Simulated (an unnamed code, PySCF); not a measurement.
Dimer: C2H2 (SMILES C#C) (first 4 atoms) with H4OSi (SMILES O[SiH3]); geometry from B3LYP-D3(BJ)/def2-TZVP, rigid monomers moved along the line of their centres of mass till C1···H7 is 2.17 Å.
(charge 0, multiplicity 1):
```
atom    x (Å)    y (Å)   z (Å)
----  -------  -------  ------
C      0.1352   0.8027  0.5367
C      0.2253  -0.3889  0.4559
H      0.0585   1.8612  0.6060
H      0.3089  -1.4465  0.3811
O     -1.0606  -0.0659  3.2305
Si     0.2309  -0.0125  4.2537
H     -0.8711   0.0062  2.2870
H      1.1861  -1.1208  3.9982
H     -0.3169  -0.1374  5.6198
H      0.9794   1.2649  4.1335
```

Interaction energies are E(AB) − E(A) − E(B) at the monomers' geometry in the complex; basis-set methods are counterpoise corrected. Rows marked so take none.

Correlated levels freeze the cores. CBS: X⁻³ extrapolation of the correlation energy, Hartree–Fock from the larger set. Rows in 3-21G, 6-31G* carry no dispersion term and start afresh at each structure (6-31G* with six Cartesian d functions).

The values were computed with the unnamed code; PySCF for 3-21G rows, 6-31G* rows, the dispersion terms.

```csv
level,interaction energy (kcal/mol)
HF/aug-cc-pV(T+d)Z,0.75
PBE-D4/def2-TZVPPD,-3.72
BP86/6-31G* (no counterpoise),-2.92
B3LYP/3-21G (no counterpoise),-3.66
B3LYP-D4/def2-TZVPPD,-3.20
PBE0-D4/def2-TZVPPD,-3.55
"MP2/CBS(aug-cc-pV(D+d)Z, aug-cc-pV(T+d)Z)",-3.19
CCSD/aug-cc-pV(D+d)Z,…
CCSD(T)/aug-cc-pV(D+d)Z,…
```

Q: Fill in the missing entries.

A: 
- CCSD/aug-cc-pV(D+d)Z, interaction energy (kcal/mol): -1.24
- CCSD(T)/aug-cc-pV(D+d)Z, interaction energy (kcal/mol): -1.69
